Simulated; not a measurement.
Computed with an electronic-structure code on PBE0-D4/def2-TZVP structures; ΔE is electronic, products minus reactants. CCSD(T)/CBS is the MP2 limit (def2-TZVPP, def2-QZVPP) plus CCSD(T) − MP2 in def2-TZVPP, frozen cores. This one scheme is used for every species. Double bonds are as drawn, so ΔE can hold a change between cis and trans. DFT in def2-TZVPP. B3LYP here is the variant with VWN-RPA as its local correlation; programs differ in this. Each species was taken in one conformer, which may not be the lowest.

Reaction (formal exchange of groups at the Si–O bond): `CS[Si]O[SiH3]` + `C/C=C\F` → `C/C=C(\F)[SiH3]` + `CS[Si]O`

```
         level  ΔE (kJ/mol)  difference from CCSD(T)/CBS
        PBE-D4         80.8                        -14.1
     r2SCAN-D4         91.3                         -3.6
       PBE0-D4         87.1                         -7.8
      B3LYP-D4         98.1                          3.2
        r2SCAN         90.8                         -4.1
 HF/def2-TZVPP        114.0                         19.1
MP2/def2-TZVPP         97.9                          3.0
  HF/CBS(def2)        116.0                         21.1
 MP2/CBS(def2)         95.9                          1.0
CCSD/CBS(def2)         97.6                          2.7
   CCSD(T)/CBS         94.9                            0
```

Largest T1 diagnostic among the species: 0.014.

From PBE to PBE0 (25 % exact exchange), in def2-TZVPP and without D4, ΔE moves by +6.3 kJ/mol. In def2-TZVPP, CCSD(T) changes the Hartree–Fock value by −17.1 kJ/mol (the triples alone add −2.8 kJ/mol) and MP2 changes it by −16.1 kJ/mol.

CCSD(T)/CBS has its own doubt, a few kJ/mol and more with outer-core shells, so smaller differences from it don't rank the levels.

Wall-clock times of runs on species here (8 to 12 atoms): PBE-D4/def2-TZVPP single point (4 runs), 2 to 2.6 s each on 2 to 4 threads; B3LYP-D4/def2-TZVPP single point (4 runs), 3.3 to 6.5 s each on 2 to 4 threads; CCSD(T)/def2-QZVPP single point, 31 s on one NVIDIA H100 GPU, with 2 threads; PBE0-D4/def2-TZVP vibrational analysis (2 runs), 2.1 to 2.8 min each on 4 threads. They ran on various AMD EPYC, Arm Neoverse and Intel Xeon processors (where recorded). Some hosts and some GPUs were shared, and the program was a development build.
